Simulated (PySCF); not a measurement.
From one molecule to another.

First species: C6H6NP.
InChI=1S/C6H6NP/c1-2-6-7-4-3-5-8-6/h2-5H,1H2

Second species: CF3C≡CCF3, C4F6.
Numbering: `[F:1][C:2]([F:3])([F:4])[C:5]#[C:6][C:7]([F:8])([F:9])[F:10]`

Geometry (GFN2-xTB, Å), atoms numbered from 1 in this order:
```xyz
10
C4F6 angstrom
F      2.638    0.794   -0.686
C      2.060   -0.106    0.113
F      2.493    0.121    1.355
F      2.502   -1.312   -0.252
C      0.598   -0.028    0.033
C     -0.596    0.031   -0.038
C     -2.059    0.107   -0.117
F     -2.635   -0.790    0.686
F     -2.502    1.314    0.243
F     -2.492   -0.127   -1.359
```

Levels: wB97X-D/def2-SVPD for dipole moment, HOMO energy, LUMO energy, HOMO–LUMO gap, static isotropic polarisability and electronic spatial extent ⟨r²⟩ about the centre of nuclear charge; TDDFT wB97X-D/def2-SVPD for lowest singlet excitation; TDA wB97X-D/def2-SVPD for lowest triplet excitation (Tamm–Dancoff); GFN2-xTB for rotational constant A and rotational constant C. Geometries: GFN2-xTB. All species are isolated and taken at one optimised geometry, non-relativistic unless stated. Electronic properties by PySCF.

Dipoles, sizes and rotational constants follow the conformer. The torsions of the flexible species, by atom-mapped SMILES:
- `[CH2:1]=[CH:2][c:3]1[n:4][cH:5][cH:6][cH:7][p:8]1`: C1–C2–C3–N4 0°

| property | column X | column Y |
| --- | --- | --- |
| dipole moment | 1.46 D | 0.00 D |
| HOMO energy | -8.49 eV | -12.10 eV |
| LUMO energy | -0.27 eV | 0.42 eV |
| HOMO–LUMO gap | 8.22 eV | 12.52 eV |
| lowest singlet excitation | 3.86 eV | 6.37 eV |
| lowest triplet excitation (Tamm–Dancoff) | 2.85 eV | 5.20 eV |
| static isotropic polarisability | 105.7 au | 52.4 au |
| electronic spatial extent ⟨r²⟩ about the centre of nuclear charge | 1080 bohr² | 1873 bohr² |
| rotational constant A | 3.413 GHz | 2.866 GHz |
| rotational constant C | 1.054 GHz | 0.537 GHz |

Which column belongs to which species?

Column X is the first species and column Y the second. The first has 14 atoms and 64 electrons, the second 10 and 78.

How does each property change from the first species to the second?

dipole moment -1.46 D; HOMO energy -3.61 eV; LUMO energy +0.69 eV; HOMO–LUMO gap +4.30 eV; lowest singlet excitation +2.51 eV; lowest triplet excitation (Tamm–Dancoff) +2.35 eV; static isotropic polarisability -53.3 au; electronic spatial extent ⟨r²⟩ about the centre of nuclear charge +793 bohr²; rotational constant A -0.547 GHz; rotational constant C -0.517 GHz.

On the first: S1 lies 4.36 eV below the HOMO–LUMO gap; its leading configuration is HOMO−1→LUMO, weight 0.98. The vertical singlet–triplet gap S1 − T1 is 1.01 eV (TDDFT singlet less Tamm–Dancoff triplet; S1: HOMO−1→LUMO, weight 0.98; T1: HOMO→LUMO, weight 0.89).

On the second: The principal polarisabilities are 42.9, 42.9 and 71.2 au; their mean is the isotropic value. Point group D3d forbids a permanent dipole, so the rigid molecule has no electric-dipole pure rotational spectrum.

Of two timed runs behind this (TDDFT wB97X-D/def2-SVPD; inputs of 10 to 14 atoms), the shorter took 30 s of wall time and the longer 42 s, on one thread of Arm Neoverse V1 (where recorded). Some hosts were shared, so the times are rough.
